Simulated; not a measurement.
`[SiH3][AlH][SH]` + `[AlH2][SH]` → `[AlH2][S][AlH][SiH3]` + H₂S at 298.15 K and 1 bar (ligand exchange at the Al–S bond).

Gas-phase electronic energies from the program, PBE0-D4/def2-TZVP geometries. CCSD(T)/CBS adds triple-zeta CCSD(T) − MP2 to the extrapolated MP2 energy (def2 sets, frozen cores). This one scheme is used for every species. Each species was taken in one conformer, which may not be the lowest. Close contacts that the SMILES don't draw, and that count in the energies: H···Al 2.01 Å in `[AlH2][S][AlH][SiH3]`.

| species | CCSD(T)/CBS energy (Eh) | H − E (kJ/mol) | S (J/(mol·K)) |
| --- | --- | --- | --- |
| `[SiH3][AlH][SH]` | -931.90162 | 127.0 | 341.4 |
| `[AlH2][SH]` | -641.61836 | 72.6 | 268.0 |
| `[AlH2][S][AlH][SiH3]` | -1174.55075 | 150.9 | 369.1 |
| H₂S | -398.97279 | 49.9 | 205.7 |

H − E and S are ideal-gas, rigid-rotor, harmonic terms from PBE0-D4/def2-TZVP, for one conformer and one mirror image of each species. 1 Eh = 2625.50 kJ/mol, R = 8.31446 J/(mol·K).

**Question.** By hand: ΔE, ΔH, ΔS and ΔG.

**Answer.** ΔE = (-1174.55075) + (-398.97279) − (-931.90162) − (-641.61836) = -0.00356 Eh = -9.3 kJ/mol. Δ(H − E) = 150.9 + 49.9 − 127.0 − 72.6 = 1.2, so ΔH = -8.1 kJ/mol. ΔS = 369.1 + 205.7 − 341.4 − 268.0 = -34.6 J/(mol·K). ΔG = -8.1 − 298.15 × (-34.6)/1000 = 2.2 kJ/mol.

**Question.** By hand: the equilibrium constant, and the temperature at which ΔG would vanish if ΔH and ΔS stayed fixed.

**Answer.** log₁₀ K = −ΔG/(RT ln 10) = -0.4. ΔG = 0 at ΔH/ΔS = 234 K, though so small a ΔH makes that figure unsure.

TΔS isn't small against ΔH here. The sign of ΔG lies within the doubt. A doubt of 5 kJ/mol in ΔE shifts log₁₀ K by 0.9 here. Other conformers and mirror images would add mixing entropy, several J/(mol·K) or more a flexible species. Modes under 60 cm⁻¹, often nearly free rotors, make the harmonic entropy too high. These are equilibria of isolated gas molecules and say nothing of rates. Largest T1 diagnostic: 0.013 (customary marks: 0.02 for closed shells, 0.045 for open ones).

Wall times of runs on species here (3 to 10 atoms): PBE0-D4/def2-TZVP relaxation (4 runs), 0.6 s to 2.3 min each; PBE0-D4/def2-TZVP vibrational analysis (4 runs), 2.9 s to 4.4 min each. They ran on 2 threads of Arm Neoverse V1 or Arm Neoverse V2 (where recorded). Some hosts were shared with other jobs. The program was a development build.
